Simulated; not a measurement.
B₂C₃. Total charge 0; singlet. Geometry r2SCAN-D4/def2-SVP; atoms count from 1.

```csv
atom,x (Å),y (Å),z (Å)
B1,-0.968,-0.596,0.291
B2,0.211,0.317,1.110
C3,1.183,0.822,0.220
C4,-0.710,-0.647,-1.096
C5,0.284,0.105,-0.526
```

The restricted singlet is unstable: a solution with broken spin symmetry lies lower. The structure comes from a short search, and lower isomers may exist.

Question: Estimate the Mulliken populations from the PBE0/def2-TZVP orbitals of the program.

Answer: 
```csv
atom,charge (e)
B1,-0.02
B2,-0.02
C3,-0.01
C4,-0.01
C5,0.06
```
Mulliken values and Mayer orders depend strongly on the basis.

Question: And the Mayer bond orders between bonded heavy atoms (over 0.3)?

Answer: B1–B2 1.03 (1.70 Å); B1–C4 1.72 (1.41 Å); B1–C5 0.62 (1.65 Å); B2–C3 1.72 (1.41 Å); B2–C5 0.62 (1.65 Å); C3–C5 1.33 (1.37 Å); C4–C5 1.33 (1.37 Å). Values over 0.3 also appear between atoms too far apart for a bond (C3–C4 0.39 at 2.73 Å); they arise where an orbital or an unpaired electron spreads over both atoms.
